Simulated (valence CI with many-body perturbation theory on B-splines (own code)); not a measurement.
**Forbidden lines of Rg28+**

Calculated by configuration interaction combined with many-body perturbation theory (CI+MBPT): five valence electrons over a frozen Dirac-Fock core [Xe] 4f14 5d10, radial functions for each j: 7 s, 7 p, 7 d, 7 f, 4 g, 2 h, with the one-electron correlation potential Σ1, the two-electron term Σ2, the three-electron term Σ3, Breit, model QED; selected CI, second order for the rest (own B-spline code, finite nucleus).

The last digits are not significant, and no measured levels were compared; by estimate large intervals hold to a few tenths of a per cent, small ones and those within an open d or f shell to about a per cent. Core correlation moves these levels by up to 21000 cm⁻¹, and in measured spectra 5 to 20 % of such shifts remained as error; rates that hang on mixing are uncertain with them. Among the levels kept, up to 480 cm⁻¹ of a level comes from second order outside the variational space, and about a tenth of that is noise between levels of different J, which matters for small intervals. The start configuration was taken from a lighter ion of the sequence.

Lines 1 to 50 of 79 in falling wavelength, among levels below 110730 cm⁻¹, chosen from the decays that carry over 1 % of a level's rate. Wavelengths and rates use the calculated energies. Electric multipoles are in the length gauge, E1 and E2 with the static RPA response of the core. S is in atomic units (e²a₀⁴ for E2 and M2, e²a₀⁶ for E3), for M1 in squared Bohr magnetons. Weak lines are less certain than strong ones. Lines between different terms over intervals too small for the method are left out, as are lines whose strength nearly cancels. The highest levels of a list are the least certain.

Levels are named by their leading jj configuration (3d3/2^4 stands for four electrons in 3d with j = 3/2), which in mixed levels can hold well under half, so a name can repeat and another be missing. Letters in brackets count levels of one name in rising energy.

| λ vac (Å) | Upper | Lower | Type | A (s⁻¹) | S (a.u.) |
| --- | --- | --- | --- | --- | --- |
| 17410 | (5f5/2^4 5f7/2) J=1/2 | (5f5/2^4 5f7/2) J=3/2 [a] | M1 | 1.09e+01 | 4.25e+00 |
| 15410 | (5f5/2^3 5f7/2 6s) J=15/2 [a] | (5f5/2^3 5f7/2 6s) J=13/2 [a] | M1 | 9.74e+00 | 2.11e+01 |
| 14810 | (5f5/2^3 5f7/2 6s) J=17/2 | (5f5/2^3 5f7/2 6s) J=15/2 [a] | M1 | 7.64e+00 | 1.66e+01 |
| 13920 | (5f5/2^4 5f7/2) J=13/2 | (5f5/2^4 5f7/2) J=15/2 | M1 | 3.86e+00 | 5.40e+00 |
| 8114 | (5f5/2^3 5f7/2 6s) J=15/2 [b] | (5f5/2^3 5f7/2 6s) J=15/2 [a] | M1 | 1.81e+01 | 5.73e+00 |
| 7505 | (5f5/2^4 6s) J=9/2 | (5f5/2^4 6s) J=7/2 | M1 | 8.99e+01 | 1.41e+01 |
| 6751 | (5f5/2^3 5f7/2 6s) J=11/2 [c] | (5f5/2^3 5f7/2 6s) J=11/2 [b] | M1 | 2.91e+01 | 3.98e+00 |
| 6145 | (5f5/2^3 5f7/2 6s) J=13/2 [a] | (5f5/2^3 5f7/2 6s) J=11/2 [a] | M1 | 1.92e+02 | 2.32e+01 |
| 6050 | (5f5/2^3 5f7/2 6s) J=13/2 [b] | (5f5/2^3 5f7/2 6s) J=13/2 [a] | M1 | 4.02e+01 | 4.62e+00 |
| 5321 | (5f5/2^3 5f7/2 6s) J=11/2 [c] | (5f5/2^3 5f7/2 6s) J=9/2 [b] | M1 | 6.87e+01 | 4.61e+00 |
| 5315 | (5f5/2^3 5f7/2 6s) J=15/2 [b] | (5f5/2^3 5f7/2 6s) J=13/2 [a] | M1 | 3.42e+01 | 3.05e+00 |
| 5181 | (5f5/2^3 5f7/2 6s) J=9/2 [b] | (5f5/2^3 5f7/2 6s) J=9/2 [a] | M1 | 9.78e+01 | 5.04e+00 |
| 5083 | (5f5/2^4 5f7/2) J=9/2 [a] | (5f5/2^4 5f7/2) J=7/2 [a] | M1 | 2.68e+02 | 1.30e+01 |
| 4894 | (5f5/2^3 5f7/2 6s) J=9/2 [c] | (5f5/2^3 5f7/2 6s) J=11/2 [b] | M1 | 3.88e+01 | 1.69e+00 |
| 4295 | (5f5/2^3 5f7/2 6s) J=11/2 [b] | (5f5/2^3 5f7/2 6s) J=9/2 [a] | M1 | 6.10e+01 | 2.15e+00 |
| 4059 | (5f5/2^4 5f7/2) J=7/2 [b] | (5f5/2^4 5f7/2) J=5/2 [a] | M1 | 3.71e+02 | 7.35e+00 |
| 3982 | (5f5/2^3 5f7/2 6s) J=9/2 [d] | (5f5/2^3 5f7/2 6s) J=7/2 [b] | M1 | 4.13e+02 | 9.67e+00 |
| 3903 | (5f5/2^3 5f7/2 6s) J=11/2 [b] | (5f5/2^3 5f7/2 6s) J=11/2 [a] | M1 | 4.08e+01 | 1.08e+00 |
| 3874 | (5f5/2^3 5f7/2 6s) J=3/2 [b] | (5f5/2^3 5f7/2 6s) J=1/2 | M1 | 7.17e+01 | 6.18e-01 |
| 3799 | (5f5/2^3 5f7/2 6s) J=9/2 [d] | (5f5/2^3 5f7/2 6s) J=9/2 [b] | M1 | 2.27e+01 | 4.61e-01 |
| 3360 | (5f5/2^4 5f7/2) J=7/2 [b] | (5f5/2^4 5f7/2) J=7/2 [a] | M1 | 1.95e+02 | 2.19e+00 |
| 3102 | (5f5/2^4 5f7/2) J=11/2 [b] | (5f5/2^4 5f7/2) J=9/2 [a] | M1 | 1.09e+02 | 1.45e+00 |
| 3048 | (5f5/2^3 5f7/2 6s) J=13/2 [b] | (5f5/2^3 5f7/2 6s) J=11/2 [a] | M1 | 3.36e+02 | 4.94e+00 |
| 2885 | (5f5/2^3 5f7/2 6s) J=9/2 [c] | (5f5/2^3 5f7/2 6s) J=7/2 [a] | M1 | 4.98e+01 | 4.44e-01 |
| 2734 | (5f5/2^3 5f7/2 6s) J=9/2 [d] | (5f5/2^3 5f7/2 6s) J=7/2 [a] | M1 | 4.17e+01 | 3.16e-01 |
| 2661 | (5f5/2^3 5f7/2 6s) J=1/2 | (5f5/2^4 6s) J=3/2 | M1 | 1.53e+03 | 2.13e+00 |
| 2625 | (5f5/2^3 5f7/2 6s) J=11/2 [c] | (5f5/2^3 5f7/2 6s) J=9/2 [a] | M1 | 2.53e+02 | 2.04e+00 |
| 2586 | (5f5/2^3 5f7/2 6s) J=3/2 [a] | (5f5/2^4 6s) J=5/2 | M1 | 2.65e+02 | 6.80e-01 |
| 2523 | (5f5/2^3 5f7/2 6s) J=3/2 [d] | (5f5/2^4 6s) J=1/2 | M1 | 1.88e+03 | 4.48e+00 |
| 2514 | (5f5/2^4 6s) J=1/2 | (5f5/2^4 6s) J=5/2 | E2 | 6.72e-01 | 1.21e-01 |
| 2473 | (5f5/2^3 5f7/2 6s) J=11/2 [c] | (5f5/2^3 5f7/2 6s) J=11/2 [a] | M1 | 4.36e+01 | 2.94e-01 |
| 2471 | (5f5/2^3 5f7/2 6s) J=11/2 [a] | (5f5/2^4 6s) J=9/2 | M1 | 3.37e+03 | 2.26e+01 |
| 2401 | (5f5/2^3 5f7/2 6s) J=5/2 [a] | (5f5/2^4 6s) J=5/2 | M1 | 2.77e+02 | 8.53e-01 |
| 2336 | (5f5/2^3 5f7/2 6s) J=9/2 [a] | (5f5/2^4 6s) J=9/2 | M1 | 2.60e+02 | 1.23e+00 |
| 2333 | (5f5/2^4 5f7/2) J=5/2 [b] | (5f5/2^3 6s^2) J=3/2 | M1 | 4.45e+02 | 1.26e+00 |
| 2307 | (5f5/2^3 5f7/2 6s) J=3/2 [a] | (5f5/2^4 6s) J=3/2 | M1 | 1.10e+03 | 2.01e+00 |
| 2288 | (5f5/2^3 5f7/2 6s) J=9/2 [c] | (5f5/2^3 5f7/2 6s) J=9/2 [a] | M1 | 9.41e+01 | 4.18e-01 |
| 2250 | (5f5/2^4 6s) J=1/2 | (5f5/2^4 6s) J=3/2 | E2 | 8.54e-01 | 8.78e-02 |
| 2250 | (5f5/2^4 6s) J=1/2 | (5f5/2^4 6s) J=3/2 | M1 | 8.19e-01 | 6.91e-04 |
| 2192 | (5f5/2^3 5f7/2 6s) J=9/2 [d] | (5f5/2^3 5f7/2 6s) J=9/2 [a] | M1 | 4.31e+01 | 1.68e-01 |
| 2159 | (5f5/2^3 5f7/2 6s) J=5/2 [a] | (5f5/2^4 6s) J=3/2 | M1 | 3.03e+02 | 6.78e-01 |
| 2154 | (5f5/2^4 5f7/2) J=7/2 [a] | (5f5/2^5) J=5/2 | M1 | 4.24e+03 | 1.26e+01 |
| 2122 | (5f5/2^4 5f7/2) J=11/2 [a] | (5f5/2^3 6s^2) J=9/2 | M1 | 6.59e+02 | 2.80e+00 |
| 2119 | (5f5/2^3 5f7/2 6s) J=7/2 [b] | (5f5/2^4 6s) J=5/2 | M1 | 3.61e+03 | 1.02e+01 |
| 2085 | (5f5/2^3 5f7/2 6s) J=9/2 [d] | (5f5/2^3 5f7/2 6s) J=11/2 [a] | M1 | 2.02e+01 | 6.80e-02 |
| 2029 | (5f5/2^4 5f7/2) J=3/2 [b] | (5f5/2^3 6s^2) J=3/2 | M1 | 8.68e+02 | 1.08e+00 |
| 2025 | (5f5/2^3 5f7/2 6s) J=5/2 [b] | (5f5/2^4 6s) J=5/2 | M1 | 5.77e+02 | 1.06e+00 |
| 2012 | (5f5/2^2 5f7/2 6s^2) J=9/2 | (5f5/2^4 5f7/2) J=7/2 [a] | M1 | 5.80e+02 | 1.75e+00 |
| 1940 | (5f5/2^4 5f7/2) J=5/2 [a] | (5f5/2^5) J=5/2 | M1 | 3.64e+03 | 5.91e+00 |
| 1850 | (5f5/2^3 5f7/2 6s) J=5/2 [b] | (5f5/2^4 6s) J=3/2 | M1 | 1.45e+03 | 2.04e+00 |

The calculation behind this took 27 min of wall time on one thread of Arm Neoverse V1. The host was shared with other jobs.
